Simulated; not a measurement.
Reactions of `[NH2][Al]([SiH3])[CH2][SiH3]`.

Program: an electronic-structure code. Geometries: PBE0-D4/def2-TZVP. ΔE: electronic, gas phase. CCSD(T)/CBS adds triple-zeta CCSD(T) − MP2 to the extrapolated MP2 energy (def2 sets, frozen cores). This one scheme is used for every species. Functionals use def2-TZVPP. Elements past krypton have def2 core potentials. For Te outer-core shells are correlated without core-valence functions, which leaves a few kJ/mol of doubt a bond. One conformer a species, not always the lowest.

```json
{"reaction": "`[NH2][Al]([SiH3])[CH2][SiH3]` + `BCS` → `BCSC[SiH3]` + `[NH2][AlH][SiH3]`", "CCSD(T)/CBS(def2) (kJ/mol)": "?"}
{"reaction": "`[NH2][Al]([SiH3])[CH2][SiH3]` + `[F][AlH2]` → `[F][AlH][CH2][SiH3]` + `[NH2][AlH][SiH3]`", "CCSD(T)/CBS(def2) (kJ/mol)": "-1"}
{"reaction": "`[NH2][Al]([SiH3])[CH2][SiH3]` + HCl → `[SiH3]Cl` + `[NH2][AlH][CH2][SiH3]`", "CCSD(T)/CBS(def2) (kJ/mol)": "-83"}
{"reaction": "`[NH2][Al]([SiH3])[CH2][SiH3]` + `NC=O` → `O=CN[SiH3]` + `[NH2][AlH][CH2][SiH3]`", "CCSD(T)/CBS(def2) (kJ/mol)": "-43"}
{"reaction": "`[NH2][Al]([SiH3])[CH2][SiH3]` + `FC(F)Cl` → `FC(F)([SiH3])Cl` + `[NH2][AlH][CH2][SiH3]`", "CCSD(T)/CBS(def2) (kJ/mol)": "34"}
{"reaction": "`[NH2][Al]([SiH3])[CH2][SiH3]` + `C[SiH](Cl)Cl` → `[SiH3]C[SiH](Cl)Cl` + `[NH2][AlH][CH2][SiH3]`", "CCSD(T)/CBS(def2) (kJ/mol)": "6"}
{"reaction": "`[NH2][Al]([SiH3])[CH2][SiH3]` + H₂Te → `[SiH3][TeH]` + `[NH2][AlH][CH2][SiH3]`", "CCSD(T)/CBS(def2) (kJ/mol)": "?"}
{"reaction": "`[NH2][Al]([SiH3])[CH2][SiH3]` + `CCBO` → `CCBO[SiH3]` + `[NH2][AlH][CH2][SiH3]`", "CCSD(T)/CBS(def2) (kJ/mol)": "-75"}
```

(1) Fill in the missing values. (Best estimate.)

Largest T1 diagnostic: 0.016, for `NC=O`.

## Answers

(1) The calculation gave: `[NH2][Al]([SiH3])[CH2][SiH3]` + `BCS` → `BCSC[SiH3]` + `[NH2][AlH][SiH3]`: +60.8 kJ/mol; `[NH2][Al]([SiH3])[CH2][SiH3]` + H₂Te → `[SiH3][TeH]` + `[NH2][AlH][CH2][SiH3]`: -50.9 kJ/mol.

Wall-clock times of runs on species here (2 to 15 atoms): PBE0-D4/def2-TZVPP single point (19 runs), 0.2 to 6 s each on 2 to 4 threads, plus one NVIDIA H100 GPU for one of the runs; PBE0-D4/def2-TZVP vibrational analysis (16 runs), 1.5 s to 4 min each on 2 to 4 threads. They ran on various AMD EPYC and Arm Neoverse processors (where recorded). Some hosts and some GPUs were shared with other jobs. The program was a development build.
